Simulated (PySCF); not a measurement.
CH₄N, doublet, geometry from GFN2-xTB.

Input for PySCF:
```python
from pyscf import gto, scf

mol = gto.Mole()
mol.atom = '''
    C    -0.71383820    0.05340766   -0.14623816
    N     0.64268006   -0.04802632    0.15629072
    H    -1.30378940   -0.82750337    0.02165825
    H    -1.16517043    1.01349598    0.01736352
    H     1.18967095    0.75232861   -0.12976755
    H     1.06355764   -0.92258292   -0.12586027
'''
mol.basis = 'pcseg-1'
mol.spin = 1
mol.verbose = 4
mol.build()

mf = scf.UHF(mol)
mf.kernel()
mf.analyze()
```

Question: What does this run give for the HOMO energy, dipole moment, nuclear repulsion energy?

Answer: 
```yaml
HOMO energy: -8.04 eV
dipole_moment: 0.93 D
nuclear_repulsion_energy: 37.2576 Eh
```

These values belong to the state on which the SCF converged, which isn't shown to be the lowest.
